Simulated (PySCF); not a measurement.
NICS in isomers of C8H9F.

Definitions: NICS(0) = −σiso at the ring centroid; NICS(1) = −σiso and NICS(1)zz = −σzz at ±1 Å along the ring normal z. Level: GIAO PBE0/pcSseg-1 (PySCF, non-relativistic, gas phase) on the GFN2-xTB geometries, one conformer each. Atom numbers follow the mapped SMILES.

Question: Order these rings by mean NICS(1)zz, lowest (most negative) first (ppm).
A. ring C2–C3–C4–C5–C8 in `[CH2:1]=[C:2]1[CH:3]=[CH:4][C:5]([CH2:6][CH3:7])=[C:8]1[F:9]`
B. ring C3–C4–C5–C6–C7–C9 in `[CH2:1]=[CH:2][C:3]1=[CH:4][CH2:5][CH2:6][C:7]([F:8])=[CH:9]1`
C. ring C2–C3–C4–C5–C8 in `[CH2:1]=[C:2]1[CH:3]=[CH:4][C@@H:5]([CH2:6][F:7])[C:8]1=[CH2:9]`
D. ring C2–C3–C4–C5–C7–C9 in `[CH3:1][c:2]1[cH:3][cH:4][c:5]([CH3:6])[c:7]([F:8])[cH:9]1`

Answer: D (-26.6), C (-2.6), A (1.1), B (2.7).

| SMILES | ring | NICS(0) | NICS(1) | NICS(1)zz | HOMA | rms pucker (Å) | ring atoms with four or more neighbours |
| --- | --- | --- | --- | --- | --- | --- | --- |
| Cc1ccc(C)c(F)c1 | 6-membered carbocycle; formal bonds all aromatic | -10.1 | -11.2 | -26.6 | 1.00 | 0.00 | 0 |
| C=C1C=C[C@@H](CF)C1=C | 5-membered carbocycle; formal bonds 1 double, 4 single | 0.6 | -3.5 | -2.6 | – | 0.01 | 1 |
| C=C1C=CC(CC)=C1F | 5-membered carbocycle; formal bonds 2 double, 3 single | -0.3 | -2.4 | 1.1 | -0.07 | 0.00 | 0 |
| C=CC1=CCCC(F)=C1 | 6-membered carbocycle; formal bonds 2 double, 4 single | -0.2 | -1.9 | 2.7 | – | 0.17 | 2 |

NICS(0) gives another order. The isotropic NICS(1) gives the same order. HOMA uses Krygowski's 1993 parameters; it is left out where a ring has a four-coordinate atom, a triple bond, no multiple bond or a kind of bond without parameters. NICS(1) and NICS(1)zz are means over the two faces.

Timing: 4 timed runs behind this (PBE0/pcSseg-1 NMR shielding; inputs of 18 atoms) needed 31 s to 2 min of wall time each, on one thread of Arm Neoverse N1 or Intel Xeon at 2.5 GHz (where recorded). Some hosts were shared, so the times are rough.
